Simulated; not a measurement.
Trial structure: TiH(OH)3, start shape: tetrahedral.

```xyz
8

Ti    -0.1635     0.0000     0.4726
H     -0.1635     0.0000     2.4951
O      2.0927     0.0000    -0.3252
H      2.7723     0.0000     0.3670
O     -1.2917     1.9540    -0.3252
H     -0.9773     2.2887    -1.1796
O     -1.2917    -1.9540    -0.3252
H     -0.9773    -2.2887    -1.1796
```
Charge 0, spin multiplicity 1.

Problem. Where does a relaxation with PBE0/def2-TZVP, restricted take it?

Solution. After 19 energy evaluations the energy has fallen by 168.9 kcal/mol and the intended bonds are there, in a shape that is four-coordinate with largest angles of 116° and 116°. The end point (Cs): first-order saddle, 90i cm⁻¹. The lowest imaginary mode moves mainly H4. The symmetry of the start probably held the run here.
A push along the imaginary mode changes the energy by only -0.02 kcal/mol: the bonds are those of the previous point, in a shape that is four-coordinate with largest angles of 117° and 115° (now against before: sorted bond angles differing by up to 20°). The end point (C1): minimum.

Final distances Ti1–H2 1.691 Å, Ti1–O3 1.768 Å, Ti1–O5 1.792 Å, Ti1–O7 1.785 Å; angles at Ti1 102, 104, 105, 112, 115, 117°.

Another start of this set ends 1.11 kcal/mol lower at this level (four-coordinate with largest angles of 114° and 114°; that end against this one: sorted bond angles differing by up to 22°; H–O–Ti–O torsions 10/145° against 17/24/28/154/159/164°; C3). Bonds are judged by distance (1.2 times the sum of covalent radii, 1.32 for bridging hydrogen, 1.5 where pieces are held stiffly; atoms across a flat four-ring of two O, N, S or halogen bridges, and doubly bridged s-block atoms, are not joined).
